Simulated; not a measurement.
The praseodymium ion Pr26+, configuration [Ar] 3d10 4s2 4p3. All-electron calculation, Dirac Kohn-Sham, LDA (Slater exchange, Perdew-Wang correlation), spin-unpolarised, spherical densities, finite nucleus; open shells fill j = l - 1/2 first; Fermi nuclear charge, rms radius 4.8919 fm. Program: a radial shooting solver on a logarithmic mesh with Libxc functionals.

Normalised radial functions P(r) = r R(r) (large component), r in bohr:

```
   r/bohr * 3p3/2, o 4p3/2 (the largest magnitude, 2.11, reaches the edge; | marks zero, & curves that meet)
 0.001088                             &
 0.001227                             &
 0.001384                             &
  0.00156                             &
 0.001773                             &
 0.001999                             &
 0.002254                             &
 0.002562                             &
 0.002888                             &
 0.003256                             &
 0.003672                             &
 0.004173                             o*
 0.004705                             o*
 0.005305                             o*
 0.006029                             |&
 0.006798                             |&
 0.007665                             |o*
 0.008642                             |o*
 0.009822                             |o*
  0.01107                             | o*
  0.01249                             | o*
  0.01419                             | o *
    0.016                             |  o *
  0.01804                             |  o  *
  0.02034                             |   o  *
  0.02312                             |    o  *
  0.02607                             |    o    *
  0.02939                             |     o    *
   0.0334                             |      o    *
  0.03766                             |      o      *
  0.04246                             |       o      *
  0.04788                             |       o      *
  0.05441                             |       o       *
  0.06135                             |       o      *
  0.06917                             |      o      *
  0.07862                             |     o     *
  0.08864                             |   o    *
  0.09995                             | o  *
   0.1127                            o*
   0.1281                       *o    |
   0.1444                 *   o       |
   0.1628            *      o         |
   0.1851       *         o           |
   0.2086    *            o           |
   0.2352  *               o          |
   0.2652  *                  o       |
   0.3015    *                     o  |
   0.3399        *                    |  o
   0.3832            *                |        o
   0.4356                 *           |              o
   0.4911                     *       |                 o
   0.5537                        *    |                   o
   0.6243                          *  |                  o
   0.7096                            *|               o
      0.8                            *|            o
    0.902                             *        o
    1.025                             *    o
    1.156                             *  o
    1.303                             *o
    1.469                             *o
     1.67                             &
    1.883                             &
```

3p3/2: eigenvalue -1998.6 eV, 1 radial node at r = 0.113 bohr, <r> = 0.270 bohr, 90 % of the charge inside 0.404 bohr. 4p3/2: eigenvalue -901.56 eV, 2 radial nodes at r = 0.107, 0.318 bohr, <r> = 0.581 bohr, 90 % of the charge inside 0.829 bohr.

The calculation behind this needed 0.09 s (wall time) on one thread (processor not recorded).
